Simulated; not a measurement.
`CCB(Cl)Cl` + `NBN` → `CCB(N)N` + `ClBCl`  (formal exchange of groups at a C–B bond)

Program: an electronic-structure code. Geometries: PBE0-D4/def2-TZVP. ΔE: electronic, gas phase. CCSD(T)/CBS adds triple-zeta CCSD(T) − MP2 to the extrapolated MP2 energy (def2 sets, frozen cores). This one scheme is used for every species. DFT in def2-TZVPP. One conformer a species, not always the lowest.

```tsv
level	ΔE (kJ/mol)
r2SCAN0-D4	21.9
HF/CBS(def2)	17.4
```

**Question.** What does CCSD(T)/CBS give? (Best estimate.)

**Answer.** Computed: +19.3 kJ/mol. The listed levels differ from it by 2.6, -1.9 kJ/mol.

Largest T1 diagnostic among the species: 0.012.

Leaving LDA and LC-ωPBE aside and taking each functional with its dispersion term where it has one, the values, not all of them listed here, spread over 3.9 kJ/mol, from B2PLYP to B97M-V. LDA lies +4.2 kJ/mol from PBE without D4.

CCSD(T)/CBS has its own doubt, a few kJ/mol and more with outer-core shells, so smaller differences from it don't rank the levels.

Wall times of runs on species here (4 to 14 atoms): LC-wPBE/def2-TZVPP single point (2 runs), 1.2 to 2.5 s each; PBE0-D4/def2-TZVP vibrational analysis (4 runs), 13 s to 2.4 min each. They ran on 2 to 4 threads of AMD EPYC 7R13 or Arm Neoverse V1 (where recorded). Some hosts were shared, and the program was a development build.
